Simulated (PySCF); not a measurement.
CH3F5Si2, SMILES F[SiH](F)C[Si](F)(F)F. Heavy atoms are numbered as in [SiH:1]([F:2])([F:3])[CH2:4][Si:5]([F:6])([F:7])[F:8]. Hydrogens are named by the atom that carries them.

Geometry optimised at B3LYP-D3(BJ)/def2-SVP. This is a generated structure with no PubChem entry under its InChIKey; it may be hypothetical. The values are those of a single conformer.

Level of theory: PySCF with M06-2X/def2-TZVP.

ESP charges are fitted to the potential on shells at 1.4 to 2.0 van der Waals radii. Atomic charges (e), one atom of each kind:

| atom | IAO | meta-Löwdin | ESP fit | Löwdin |
|---|---|---|---|---|
| Si1 (SiH) | 1.56 | 1.39 | 0.92 | 0.11 |
| F2 | -0.54 | ? | -0.30 | 0.01 |
| C4 (CH2) | -0.99 | -0.81 | -0.90 | -0.46 |
| Si5 | 1.88 | ? | 1.08 | -0.07 |
| F6 | -0.53 | ? | -0.31 | 0.03 |
| H on Si1 | -0.16 | -0.12 | -0.10 | -0.03 |
| H on C4 | 0.20 | 0.17 | 0.25 | 0.18 |

Some entries are withheld; supply them. (An estimate is asked for; the answer gives what the named calculation found.)


- F2, meta-Löwdin: -0.51
- Si5, meta-Löwdin: 1.71
- F6, meta-Löwdin: -0.50

Computed Mayer and Wiberg (Löwdin basis) orders of the bonds:
```json
[
 {"bond": "Si1–F2", "Mayer": "1.07", "Wiberg": "1.69"},
 {"bond": "Si1–F3", "Mayer": "1.08", "Wiberg": "1.69"},
 {"bond": "Si1–C4", "Mayer": "0.98", "Wiberg": "1.15"},
 {"bond": "C4–Si5", "Mayer": "1.04", "Wiberg": "1.15"},
 {"bond": "Si5–F6", "Mayer": "1.12", "Wiberg": "1.70"},
 {"bond": "Si5–F7", "Mayer": "1.09", "Wiberg": "1.69"},
 {"bond": "Si5–F8", "Mayer": "1.12", "Wiberg": "1.71"}
]
```
